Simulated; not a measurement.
Ionisation ladder of uranium, from U88+ to U91+. Each ion is in the ground configuration listed by NIST, and IE = E(next ion) - E(this ion), with E = 0 for the bare nucleus. All-electron calculation, scalar-relativistic Kohn-Sham, BLYP, spin-polarised, spherical densities, finite nucleus; open shells are filled with parallel spins first (spin-orbit coupling, left out, can overturn this in heavy ions); Fermi nuclear charge, rms radius 5.8571 fm. Program: a radial shooting solver on a logarithmic mesh with Libxc functionals.

[
 {"species": "U88+", "configuration": "[He] 2s2", "E (hartree)": "-12042.0970", "IE, Delta-SCF (eV)": "32480", "-e(HOMO) (eV)": "32313", "HOMO": "2s", "IE, NIST (eV)": "32400", "kind": "theory", "error (eV)": "+80.0"},
 {"species": "U89+", "configuration": "[He] 2s1", "E (hartree)": "-10848.4775", "IE, Delta-SCF (eV)": "32934", "-e(HOMO) (eV)": "32762", "HOMO": "2s up", "IE, NIST (eV)": "32837", "kind": "theory", "error (eV)": "+97.9"},
 {"species": "U90+", "configuration": "[He]", "E (hartree)": "-9638.1607", "IE, Delta-SCF (eV)": "130171", "-e(HOMO) (eV)": "129468", "HOMO": "1s", "IE, NIST (eV)": "129570", "kind": "theory", "error (eV)": "+600.8"},
 {"species": "U91+", "configuration": "1s1", "E (hartree)": "-4854.4767", "IE, Delta-SCF (eV)": "132097", "-e(HOMO) (eV)": "131388", "HOMO": "1s up", "IE, NIST (eV)": "131816.2", "kind": "theory", "error (eV)": "+280.8"}
]

Reference values: NIST Atomic Spectra Database (exp. = measured, semi-emp. = semi-empirical, theory = theoretical value adopted there). Errors are taken from the NIST values before rounding. The ionisation energy per charge of the ion left behind rises most, in proportion, at U90+ ([He]), from 365.94 to 1430.4 eV.

Time and hardware: 4 timed runs behind this needed 0.03 to 0.06 s of wall time each, on one thread (processor not recorded).
